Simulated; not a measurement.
Basis-set extrapolation for C2H8O2Si (`OC(O)C[SiH3]`) (PBE0-D4/def2-TZVP geometry, frozen core). Multiplicity 1, RHF reference.

```
                      def2-TZVPP   def2-QZVPP
                 HF  -519.157844  -519.177588
    MP2 correlation    -0.957956    -1.028701
CCSD(T) correlation    -1.039142      not run
```

Energies in hartree. Use E(X) = E(∞) + A·exp(−7.88·√X) for Hartree–Fock and E(X) = E(∞) + B·X^(−2.97) for correlation, with X = 3 and 4, and add CCSD(T) minus MP2 of the smaller set to the MP2 limit.

Q: What is the CCSD(T) energy at the basis-set limit?

A: HF limit: -519.177588 + (-0.019744) × 0.13774 = -519.18031. MP2 limit: -1.028701 + (-0.070745) × 0.74074 = -1.08110. Higher-order term: -1.039142 − (-0.957956) = -0.08119. Total: -520.34260 hartree, 91.4 kcal/mol below CCSD(T)/def2-TZVPP.

Wall times of runs on this molecule (13 atoms): PBE0-D4/def2-TZVPP single point, 5.5 s; CCSD(T)/def2-TZVPP single point, 4.7 min. They ran on 4 threads of Arm Neoverse V1. The hosts were shared, and the program was a development build.
